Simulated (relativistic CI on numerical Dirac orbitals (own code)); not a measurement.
Cn54+: computed level list

Calculated at this level of theory: Dirac-Coulomb-Breit CI, KLI orbitals optimised for each configuration, QED by a radiative potential, unscaled Slater integrals (own radial code, finite nucleus).

Configurations in the expansion (outside the closed core [Ar] 3d10): 4s2 4p6 4d10 4f12, 4s2 4p6 4d9 4f13, 4s2 4p6 4d10 4f11 5s, 4s2 4p6 4d8 4f14, 4s2 4p6 4d10 4f10 5s2, 4s2 4p5 4d10 4f13, 4s2 4p6 4d10 4f11 5p, 4s2 4p6 4d10 4f10 5s 5p, 4s2 4p6 4d9 4f12 5s, 4s2 4p6 4d10 4f11 5d, 4s2 4p6 4d9 4f11 5s2, 4s2 4p4 4d10 4f14, 4s2 4p6 4d8 4f13 5s, 4s2 4p6 4d10 4f10 5s 5d, 4s2 4p6 4d10 4f10 5p2, 4s 4p6 4d10 4f13, 4s2 4p6 4d9 4f12 5p, 4s2 4p6 4d10 4f11 5f, 4s2 4p5 4d9 4f14, 4s2 4p6 4d10 4f11 6s, 4s2 4p6 4d10 4f11 5g, 4s2 4p6 4d8 4f13 5d, 4s2 4p5 4d10 4f11 5s2, 4s2 4p5 4d10 4f12 5s, 4p6 4d10 4f14, 4s2 4p6 4d10 4f11 6d, 4s 4p6 4d9 4f14, 4s2 4p6 4d10 4f11 7s, 4s2 4p4 4d10 4f13 5s, 4s 4p5 4d10 4f14, 4s2 4p4 4d10 4f13 5p, 4p6 4d10 4f13 5s. Levels of other configurations are missing.

| No. | Configuration | Term | J | E (10³ cm⁻¹) | % | Lifetime (s) | jj configuration (%) |
| --- | --- | --- | --- | --- | --- | --- | --- |
| 41 | 4f11(2D°) 5s | 1D° | 2 | 4021.6 | 39 | 1.02e-08 | 4f5/2^5 4f7/2^6 5s (98) |
| 42 | 4f11(2P°) 5s | 3P° | 0 | 4023.4 | 75 | 1.48e-08 | 4f5/2^5 4f7/2^6 5s (100) |
| 43 | 4f11(2P°) 5s | 3P° | 1 | 4031.7 | 46 | 1.46e-08 | 4f5/2^5 4f7/2^6 5s (99) |
| 44 | 4f11(2I°) 5s | 3I° | 7 | 4035.0 | 72 | 2.59e-08 | 4f5/2^5 4f7/2^6 5s (99) |
| 45 | 4f11(2I°) 5s | 3I° | 6 | 4035.3 | 57 | 2.25e-08 | 4f5/2^5 4f7/2^6 5s (99) |
| 46 | 4f11(2I°) 5s | 1I° | 6 | 4046.4 | 52 | 9.30e-09 | 4f5/2^5 4f7/2^6 5s (98) |
| 47 | 4f11(2I°) 5s | 3I° | 5 | 4046.6 | 47 | 1.70e-08 | 4f5/2^5 4f7/2^6 5s (99) |
| 48 | 4f11(2L°) 5s | 3L° | 9 | 4048.1 | 100 |  | 4f5/2^5 4f7/2^6 5s (100) |
| 49 | 4f11(4D°) 5s | 5D° | 2 | 4053.6 | 37 | 6.70e-08 | 4f5/2^5 4f7/2^6 5s (99) |
| 50 | 4f11(4D°) 5s | 5D° | 4 | 4055.2 | 62 | 1.76e-07 | 4f5/2^5 4f7/2^6 5s (97) |
| 51 | 4f11(2D°) 5s | 3D° | 1 | 4057.7 | 64 | 1.60e-08 | 4f5/2^5 4f7/2^6 5s (98) |
| 52 | 4f11(2L°) 5s | 1L° | 8 | 4057.9 | 53 |  | 4f5/2^5 4f7/2^6 5s (100) |
| 53 | 4f11(4D°) 5s | 3D° | 2 | 4063.9 | 35 | 4.98e-08 | 4f5/2^5 4f7/2^6 5s (98) |
| 54 | 4f11(2F°) 5s | 3F° | 3 | 4065.9 | 21 | 8.76e-08 | 4f5/2^5 4f7/2^6 5s (99) |
| 55 | 4f11(4D°) 5s | 3D° | 3 | 4076.2 | 54 | 2.85e-08 | 4f5/2^5 4f7/2^6 5s (96) |
| 56 | 4f11(2H°) 5s | 3H° | 4 | 4108.5 | 56 | 2.38e-08 | 4f5/2^5 4f7/2^6 5s (96) |
| 57 | 4f11(2G°) 5s | 3G° | 5 | 4109.9 | 38 | 3.97e-08 | 4f5/2^5 4f7/2^6 5s (97) |
| 58 | 4s2 4p6 4d9 4f13 | 3H° | 6 | 4128.9 | 100 | 9.06e-13 | 4d5/2^5 4f7/2^7 (100) |
| 59 | 4s2 4p6 4d9 4f13 | 3F° | 4 | 4146.2 | 62 | 3.96e-13 | 4d5/2^5 4f7/2^7 (100) |
| 60 | 4f11(2G°) 5s | 3G° | 3 | 4157.7 | 77 | 4.80e-08 | 4f5/2^5 4f7/2^6 5s (95) |
| 61 | 4f11(2G°) 5s | 3G° | 4 | 4161.2 | 41 | 8.26e-09 | 4f5/2^5 4f7/2^6 5s (95) |
| 62 | 4s2 4p6 4d9 4f13 | 1D° | 2 | 4229.4 | 57 | 2.92e-13 | 4d5/2^5 4f7/2^7 (98) |
| 63 | 4f11(4I°) 5s | 5I° | 5 | 4235.9 | 57 | 2.79e-08 | 4f5/2^4 4f7/2^7 5s (98) |
| 64 | 4f11(4I°) 5s | 5I° | 6 | 4237.6 | 39 | 1.34e-08 | 4f5/2^4 4f7/2^7 5s (99) |
| 65 | 4f11(2F°) 5s | 3F° | 2 | 4254.5 | 90 | 2.60e-07 | 4f5/2^5 4f7/2^6 5s (97) |
| 66 | 4f11(2F°) 5s | 3F° | 3 | 4262.0 | 54 | 7.85e-08 | 4f5/2^5 4f7/2^6 5s (96) |
| 67 | 4f11(4I°) 5s | 5I° | 4 | 4266.3 | 40 | 5.19e-08 | 4f5/2^4 4f7/2^7 5s (97) |
| 68 | 4f11(4I°) 5s | 3I° | 5 | 4272.0 | 39 | 5.58e-10 | 4f5/2^4 4f7/2^7 5s (99) |
| 69 | 4s2 4p6 4d9 4f13 | 3G° | 5 | 4293.7 | 88 | 1.53e-13 | 4d5/2^5 4f7/2^7 (96) |
| 70 | 4s2 4p6 4d9 4f13 | 3D° | 3 | 4299.7 | 19 | 5.39e-13 | 4f5/2^4 4f7/2^7 5s (62) |
| 71 | 4s2 4p6 4d9 4f13 | 3D° | 3 | 4300.2 | 33 | 3.11e-13 | 4d5/2^5 4f7/2^7 (62) |
| 72 | 4f11(4F°) 5s | 5F° | 2 | 4300.2 | 40 | 3.10e-08 | 4f5/2^4 4f7/2^7 5s (98) |
| 73 | 4f11(4F°) 5s | 5F° | 1 | 4311.8 | 36 | 1.23e-09 | 4f5/2^4 4f7/2^7 5s (98) |
| 74 | 4f11(2K°) 5s | 3K° | 6 | 4313.7 | 61 | 4.42e-08 | 4f5/2^4 4f7/2^7 5s (98) |
| 75 | 4f11(4F°) 5s | 3F° | 2 | 4314.4 | 35 | 1.46e-09 | 4f5/2^4 4f7/2^7 5s (99) |
| 76 | 4f11(2G°) 5s | 3G° | 4 | 4314.5 | 38 | 1.69e-08 | 4f5/2^4 4f7/2^7 5s (98) |
| 77 | 4f11(2K°) 5s | 3K° | 7 | 4314.7 | 38 | 3.23e-07 | 4f5/2^4 4f7/2^7 5s (98) |
| 78 | 4f11(2G°) 5s | 3G° | 3 | 4316.8 | 47 | 1.43e-10 | 4f5/2^4 4f7/2^7 5s (98) |
| 79 | 4f11(2L°) 5s | 3L° | 7 | 4347.6 | 71 | 8.40e-08 | 4f5/2^4 4f7/2^7 5s (99) |
| 80 | 4f11(2L°) 5s | 1L° | 8 | 4351.0 | 38 |  | 4f5/2^4 4f7/2^7 5s (98) |
| 81 | 4f11(4D°) 5s | 5D° | 0 | 4356.1 | 76 | 4.07e-07 | 4f5/2^4 4f7/2^7 5s (100) |
| 82 | 4f11(2F°) 5s | 3F° | 4 | 4357.1 | 44 | 1.26e-08 | 4f5/2^4 4f7/2^7 5s (98) |
| 83 | 4f11(4D°) 5s | 5D° | 2 | 4358.2 | 36 | 2.78e-08 | 4f5/2^4 4f7/2^7 5s (99) |
| 84 | 4f11(4D°) 5s | 5D° | 1 | 4359.6 | 36 | 9.20e-11 | 4f5/2^4 4f7/2^7 5s (99) |
| 85 | 4f11(2D°) 5s | 3D° | 3 | 4360.7 | 27 | 2.61e-08 | 4f5/2^4 4f7/2^7 5s (97) |

Energies count from the lowest computed level; ° marks odd parity; lifetimes are radiative, by E1, M1, E2, M2 decay to levels of this space only; some are left blank where a channel outside the calculation adds to the decay or the decay crosses a small, uncertain gap. Percentages are summed over parent terms; the parents shown are those of the largest component, closed shells are left out there. Filled j subshells are mostly left out of the jj labels.

The mean weight of the leading LS term, summed over parents, in these 45 levels is 52 %, and that of the leading jj configuration (from the same eigenvectors) 97 %, so jj coupling describes them better and the LS labels are nominal.

At this charge energies of transitions that change n are usually good to better than 1 %, and those within a shell (Δn = 0) to a few per cent.

LS names give the leading component of a level, which can be under half, so a name can repeat, a term be missing and a line seem to break the LS rules.

Cost: the run behind this took 15 s of wall time on one thread (processor not recorded).
